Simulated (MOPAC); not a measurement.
A run for MOPAC: PM7 on H5InO (SMILES O.[InH3]), a point of a bond scan (R = 1.061 Å).

```
PM7 1SCF PRECISE CHARGE=0 THREADS=1
H5InO

In    -0.36095221 1     0.17309919 1    -0.05440383 1
H     -0.82083159 1     0.51181412 1     1.57891590 1
H      0.36856977 1     1.41742178 1    -1.02914216 1
H     -0.94566902 1    -1.26456799 1    -0.84299448 1
O      1.83588546 1    -0.87356374 1     0.37552369 1
H      2.60872787 1    -0.33696152 1    -0.11533082 1
H      1.85903622 1    -1.77227471 1     0.02552668 1
```

The log:

```
*******************************************************************************
 **                                                                           **
 **                              MOPAC v23.2.5                                **
 **                                                                           **
 *******************************************************************************
 ** MOPAC's Digital Object Identifier: https://doi.org/10.5281/zenodo.6511958 **
 **                                                                           **
 ** Please cite the open-source release paper for use of this MOPAC version:  **
 ** J. E. Moussa and J. J. P. Stewart (2026)                                  **
 ** MOPAC: An open-source semiempirical molecular orbital program             **
 ** J. Open Source Softw., 11(119), 8025, https://doi.org/10.21105/joss.08025 **
 *******************************************************************************

                              PM7 CALCULATION RESULTS

 *******************************************************************************
 *  PM7        - The PM7 Hamiltonian to be used
 *
 *
 *
 *                 CHARGE ON SYSTEM = 0
 *
 *
 *
 *  PRECISE    - TIGHTER CRITERIA TO BE USED
 *  1SCF       - DO 1 SCF AND THEN STOP
 *  THREADS=1  - MULTI-THREADING NOT USED
 *  T=         - A TIME OF 172800.0 SECONDS REQUESTED
 *  DUMP=N     - RESTART FILE WRITTEN EVERY 7200.0 SECONDS REQUESTED
 *******************************************************************************
PM7 1SCF PRECISE CHARGE=0 THREADS=1
 H5InO

   ATOM   CHEMICAL          X               Y               Z
  NUMBER   SYMBOL      (ANGSTROMS)     (ANGSTROMS)     (ANGSTROMS)

     1      In         -0.36095221  *   0.17309919  *  -0.05440383  *
     2       H         -0.82083159  *   0.51181412  *   1.57891590  *
     3       H          0.36856977  *   1.41742178  *  -1.02914216  *
     4       H         -0.94566902  *  -1.26456799  *  -0.84299448  *
     5       O          1.83588546  *  -0.87356374  *   0.37552369  *
     6       H          2.60872787  *  -0.33696152  *  -0.11533082  *
     7       H          1.85903622  *  -1.77227471  *   0.02552668  *



          CARTESIAN COORDINATES

    NO.       ATOM           X           Y           Z

     1        In         -0.3610      0.1731     -0.0544
     2         H         -0.8208      0.5118      1.5789
     3         H          0.3686      1.4174     -1.0291
     4         H         -0.9457     -1.2646     -0.8430
     5         O          1.8359     -0.8736      0.3755
     6         H          2.6087     -0.3370     -0.1153
     7         H          1.8590     -1.7723      0.0255

 General Reference for PM7:
 "Optimization of Parameters for Semiempirical Methods VI: More Modifications to the
 NDDO Approximations and Re-optimization of Parameters", J. J. P. Stewart, J. Mol. Mod., 1:32, 19 (2013)
 https://link.springer.com/article/10.1007/s00894-012-1667-x

           Empirical Formula: H5 O In  =     7 atoms



      MOLECULAR POINT GROUP   :   C1


      RHF CALCULATION, NO. OF DOUBLY OCCUPIED LEVELS = 7


 -------------------------------------------------------------------------------
 PM7 1SCF PRECISE CHARGE=0 THREADS=1
 H5InO



     1SCF WAS SPECIFIED, SO BFGS WAS NOT USED
     SCF FIELD WAS ACHIEVED


                              PM7 CALCULATION
                                                       MOPAC v23.2.5 Linux




          FINAL HEAT OF FORMATION =         24.38979 KCAL/MOL =     102.04689 KJ/MOL


          COSMO AREA              =         97.42 SQUARE ANGSTROMS
          COSMO VOLUME            =         78.68 CUBIC ANGSTROMS

          IONIZATION POTENTIAL    =         10.009665 EV
          HOMO LUMO ENERGIES (EV) =        -10.010  1.828
          NO. OF FILLED LEVELS    =          7
          MOLECULAR WEIGHT        =        135.8589         POINT GROUP:  C1

          MOLECULAR DIMENSIONS (Angstroms)

            Atom       Atom       Distance
            H     6    H     2     3.91826
            H     3    H     7     3.33736
            H     4    H     6     2.68627


          SCF CALCULATIONS        =          1





   ATOM   CHEMICAL          X               Y               Z
  NUMBER   SYMBOL      (ANGSTROMS)     (ANGSTROMS)     (ANGSTROMS)

     1      In         -0.36095221  *   0.17309919  *  -0.05440383  *
     2       H         -0.82083159  *   0.51181412  *   1.57891590  *
     3       H          0.36856977  *   1.41742178  *  -1.02914216  *
     4       H         -0.94566902  *  -1.26456799  *  -0.84299448  *
     5       O          1.83588546  *  -0.87356374  *   0.37552369  *
     6       H          2.60872787  *  -0.33696152  *  -0.11533082  *
     7       H          1.85903622  *  -1.77227471  *   0.02552668  *

                             CARTESIAN COORDINATES

   1   In       -0.360952210     0.173099190    -0.054403830
   2    H       -0.820831590     0.511814120     1.578915900
   3    H        0.368569770     1.417421780    -1.029142160
   4    H       -0.945669020    -1.264567990    -0.842994480
   5    O        1.835885460    -0.873563740     0.375523690
   6    H        2.608727870    -0.336961520    -0.115330820
   7    H        1.859036220    -1.772274710     0.025526680


           Empirical Formula: H5 O In  =     7 atoms



      MOLECULAR POINT GROUP   :   C1


                  EIGENVALUES
 -29.80209 -18.42723 -15.53105 -13.48931 -10.65058 -10.63935 -10.00966   1.82844
   3.82071   4.66998   4.77491   5.05571   5.55270


              NET ATOMIC CHARGES AND DIPOLE CONTRIBUTIONS

  ATOM NO.   TYPE          CHARGE      No. of ELECS.   s-Pop       p-Pop
    1         In           0.456966        2.5430     0.68000     1.86304
    2          H          -0.162443        1.1624     1.16244
    3          H          -0.184363        1.1844     1.18436
    4          H          -0.181966        1.1820     1.18197
    5          O          -0.646115        6.6461     1.82014     4.82597
    6          H           0.370582        0.6294     0.62942
    7          H           0.347338        0.6527     0.65266
 DIPOLE           X         Y         Z       TOTAL
 POINT-CHG.     2.396    -1.015    -1.031     2.799
 HYBRID         0.690    -0.367    -0.103     0.788
 SUM            3.086    -1.382    -1.134     3.566


          ATOMIC ORBITAL ELECTRON POPULATIONS

     Atom    s        px        py        pz
    1 In   0.68000   0.27004   0.74766   0.84533
    2  H   1.16244
    3  H   1.18436
    4  H   1.18197
    5  O   1.82014   1.65622   1.42902   1.74073
    6  H   0.62942
    7  H   0.65266

 **********************
 *                    *
 * JOB ENDED NORMALLY *
 *                    *
 **********************




 == MOPAC DONE ==
```

The run finished.

Cost: about 0.020 core-seconds (a rough figure).
